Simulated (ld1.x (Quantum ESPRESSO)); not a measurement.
# Logarithmic derivatives: Al, ultrasoft

| Quantity | Value |
| --- | --- |
| Element | aluminium |
| Generator | ld1.x (Quantum ESPRESSO) 7.5 |
| Type | ultrasoft |
| Functional | PBE |
| Relativity | scalar-relativistic |
| Frozen core | [Ne] |
| Valence charge | 3 |
| Reference configuration | 3s2 3p1 |
| Partial waves | 3s (bound): rcut 1.40, rcutus 1.80 bohr; 3s channel at -0.2 Ry: rcut 1.40, rcutus 1.80 bohr; 3p (bound): rcut 2.25, rcutus 2.95 bohr; 3p channel at 2.2 Ry: rcut 2.25, rcutus 2.95 bohr |
| Local potential | all-electron potential smoothed inside 1.40 bohr (lloc = -1) |
| Core correction | Bessel-smoothed model core inside 1.00 bohr |
| Augmentation charge | PSQ, radius 1.55 bohr |

The phase is arctan(r·u′/u) with u = r·R(r), unwrapped; energies in Ry, scanned from -3 to 5 Ry. A pole is an energy at which the radial function vanishes at the test radius. The pseudo phase is shifted by a multiple of π to meet the all-electron one at the reference energy, and phase errors are pseudo minus all-electron; the curves can meet again beyond the range given. Levels narrower than the energy grid can be missing from the lists of poles.

**Question.** For each channel, where are the poles, and over which energies does the pseudopotential scatter like the atom?

**Answer.**

| channel | radius (bohr) | reference energy (Ry) | poles, all-electron | poles, pseudo | unbroken range about the reference energy with phases within 0.05 rad | phase error 1 Ry above the reference energy (rad) |
| --- | --- | --- | --- | --- | --- | --- |
| s | 3.21 | -0.57 | -0.03, 4.34 | -0.03, 4.44 | below 1.8 | +0.007 |
| p | 3.21 | -0.20 | 0.63, 4.90 | 0.65, 3.32 | below 2.7 | +0.005 |

The ghost test of this file was not conclusive. Its overlap operator is not positive definite in a basis up to 400 Ry (lowest eigenvalue p -1.05), so the file is unfit for use: the generalised eigenproblem breaks down once the basis is large enough, and its test numbers describe a broken file.

Phases in the s channel:

```tsv
E (Ry)	all-electron	pseudo
-3.00	1.366	1.366
-2.76	1.353	1.353
-2.52	1.339	1.339
-2.28	1.320	1.320
-2.04	1.296	1.296
-1.80	1.263	1.263
-1.56	1.214	1.214
-1.32	1.132	1.132
-1.08	0.959	0.958
-0.84	0.416	0.415
-0.60	-0.857	-0.857
-0.36	-1.361	-1.361
-0.12	-1.533	-1.533
0.12	-1.625	-1.625
0.36	-1.692	-1.694
0.60	-1.752	-1.751
0.84	-1.819	-1.817
1.08	-1.906	-1.903
1.32	-2.041	-2.035
1.56	-2.298	-2.282
1.80	-2.871	-2.826
2.04	-3.694	-3.646
2.28	-4.155	-4.130
2.52	-4.363	-4.348
2.76	-4.474	-4.464
3.00	-4.544	-4.535
3.24	-4.592	-4.584
3.48	-4.628	-4.621
3.72	-4.656	-4.650
3.96	-4.680	-4.673
4.20	-4.701	-4.694
4.44	-4.720	-4.713
4.68	-4.738	-4.730
4.92	-4.755	-4.747
```

Cost: the calculation behind this took 0.87 s of wall time on one thread (processor not recorded).
